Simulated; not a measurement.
All-electron atom: neutral iodine in [Kr] 4d10 5s1 5p5 4f1 (not the ground configuration). Method: scalar-relativistic Kohn-Sham, PBEsol, spin-polarised, spherical densities, point nucleus; open shells are filled with parallel spins first (spin-orbit coupling, left out, can overturn this in heavy ions); computed with a radial shooting solver on a logarithmic mesh with Libxc functionals.

Normalised radial functions P(r) = r R(r), r in bohr:

r,4d up,4d down,4f up
0.001127,0.0000,0.0000,0.0000
0.001589,0.0000,0.0000,0.0000
0.002242,0.0000,0.0000,0.0000
0.003163,0.0001,0.0001,0.0000
0.004461,0.0002,0.0002,0.0000
0.006343,0.0005,0.0005,0.0000
0.008947,0.0014,0.0014,0.0000
0.01262,0.0035,0.0036,0.0000
0.0178,0.0089,0.0089,0.0000
0.02511,0.0216,0.0217,0.0000
0.03571,0.0511,0.0513,0.0000
0.05037,0.1110,0.1114,0.0000
0.07105,0.2204,0.2212,0.0000
0.1002,0.3851,0.3865,0.0001
0.1414,0.5609,0.5629,0.0003
0.201,0.6132,0.6153,0.0007
0.2835,0.3556,0.3567,0.0014
0.4,-0.2447,-0.2458,0.0025
0.5642,-0.8948,-0.8980,0.0038
0.8022,-1.1421,-1.1459,0.0051
1.132,-0.8701,-0.8698,0.0064
1.596,-0.4283,-0.4219,0.0084
2.252,-0.1308,-0.1264,0.0126
3.176,-0.0216,-0.0207,0.0207
4.516,-0.0014,-0.0014,0.0377
6.37,0.0000,0.0000,0.0722
8.985,0.0000,0.0000,0.1505
12.67,0.0000,0.0000,0.2545
17.88,0.0000,0.0000,0.2852
25.42,0.0000,0.0000,0.1212
35.86,0.0000,0.0000,0.0220
50.58,0.0000,0.0000,0.0014

4d up: eigenvalue -59.424 eV, 1 radial node at r = 0.353 bohr, <r> = 0.921 bohr, 90 % of the charge inside 1.41 bohr. 4d down: eigenvalue -59.060 eV, 1 radial node at r = 0.353 bohr, <r> = 0.917 bohr, 90 % of the charge inside 1.40 bohr. 4f up: eigenvalue -0.464 eV, 0 radial nodes, <r> = 16.8 bohr, 90 % of the charge inside 22.9 bohr.

Empty levels of this run are not shown, since the potential may be unsettled where no density lies.

The calculation behind this took 0.51 s (wall time) on one thread (processor not recorded).
